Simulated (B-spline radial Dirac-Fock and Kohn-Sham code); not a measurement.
Sg 4d3/2: cross section and angular parameters

System: neutral seaborgium, configuration [Rn] 5f14 6d4 7s2 (predicted ground configuration); threshold 1330.6 eV (orbital energy of the model). Model: Dirac-Hartree-Slater photoionisation with a Latter tail; cross sections with all multipoles, angular parameters from the dipole term and its interference with E2. Program: a radial finite-basis atomic code.

Input file task.json (cfg lists n, l and occupation; rrms is the nuclear radius in fm):

```json
{"items": [{
  "Z": 106,
  "q": 0,
  "cfg": [[1, 0, 2], [2, 0, 2], [2, 1, 6], [3, 0, 2], [3, 1, 6], [3, 2, 10], [4, 0, 2], [4, 1, 6], [4, 2, 10], [4, 3, 14], [5, 0, 2], [5, 1, 6], [5, 2, 10], [5, 3, 14], [6, 0, 2], [6, 1, 6], [6, 2, 4], [7, 0, 2]],
  "A": 269,
  "rrms": 5.9666,
  "do": "xps",
  "hv": [67.0, 89.8, 97.5, 99.2, 126.0, 139.0, 140.0, 300, 369.0, 400, 446.0, 568.0, 708.0, 776.0, 800, 805.0, 902.0, 1000, 2050.0, 2984.4, 3320.0, 4800.0, 5410.0, 8047.8, 9251.7, 9330.0, 9770.0, 12900.0, 15000]
}]}
```

Run with: `python xray2_run.py task.json out`

```tsv
hν (eV)	σ (kb)	β	γ	δ
2050	127	0.335	0.186	0.114
2984.4	73.1	0.868	0.035	0.013
3320	60.5	0.971	-0.021	0.011
4800	28.9	1.225	-0.063	0.034
5410	22.2	1.282	-0.016	0.046
8047.8	?	?	?	?
9251.7	5.96	1.425	0.536	0.103
9330	5.82	1.426	0.548	0.104
9770	5.15	1.431	0.618	0.108
12900	2.40	1.444	1.100	0.138
15000	1.55	1.438	1.398	0.155
```

Task: Give the values at Cu Kα (8047.8 eV).

Result: σ = 8.56 kb, β = 1.403, γ = 0.344, δ = 0.088.

Values without a named source are computed, but for edge energies of neutral atoms, which are taken from tables.
